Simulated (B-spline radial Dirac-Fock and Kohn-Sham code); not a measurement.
Ionisation of each subshell: Es⁷⁵⁺

System: the Es⁷⁵⁺ ion, [Ar] 3d6; nuclear rms radius 5.8505 fm (A = 252).

Input file task.json (cfg lists n, l and occupation; rrms is the nuclear radius in fm):

```json
{"items": [{
  "Z": 99,
  "q": 75,
  "cfg": [[1, 0, 2], [2, 0, 2], [2, 1, 6], [3, 0, 2], [3, 1, 6], [3, 2, 6]],
  "A": 252,
  "rrms": 5.8505,
  "do": ["binding"]
}]}
```

Command: `python xray_run.py task.json out`

These are calculated numbers from a B-spline atomic structure program; the model is relaxed Dirac-Fock hole states (ΔSCF) with Breit and QED corrections and a finite nucleus. No correlation. Energies are counted from the vacuum level.

All terms are in eV, carry their sign (relaxation lowers the binding energy) and add up to the binding energy; ⟨r⟩ is the mean radius of the orbital in the initial state.

```tsv
subshell	−ε (Koopmans)	relaxation	Breit	QED	binding energy	⟨r⟩ (bohr)
K (1s)	145412.5	-54.82	-620.01	-334.39	144403.3	0.012
L1 (2s)	32780.0	-16.74	-81.12	-58.96	32623.2	0.050
L2 (2p1/2)	31903.0	-21.56	-132.68	-7.31	31741.5	0.040
L3 (2p3/2)	26293.6	-15.88	-65.77	-8.61	26203.3	0.051
M1 (3s)	12324.8	-2.48	-19.33	-14.97	12288.0	0.127
M2 (3p1/2)	11949.5	-3.19	-31.23	-2.53	11912.6	0.119
M3 (3p3/2)	10513.4	-2.17	-15.22	-2.83	10493.2	0.136
M4,5 (3d)	9848.6	-2.99	-10.68	0.19	9835.1	0.121
```

For the deepest level, K (1s), the Breit terms make up -0.429 % of the binding energy, QED -0.232 % and orbital relaxation -0.038 %.

Spin-orbit splittings: 2p 5538.2 eV, 3p 1419.3 eV.

Going to the tabulated ground configuration of the next ion removes an electron from M4,5 (3d), computed at 9835.1 eV. NIST lists 9720 ± 100 eV as the ionisation energy of this species (theoretical), -115.11 eV from the computed value. Where a p, d or f shell is open in either ion the computed value averages over both j values and all terms, while the table refers to the lowest levels; that difference holds spin-orbit splitting (largest in heavy or highly charged ions), term energies where several electrons share open shells, and correlation, and it can reach 10 % or more.
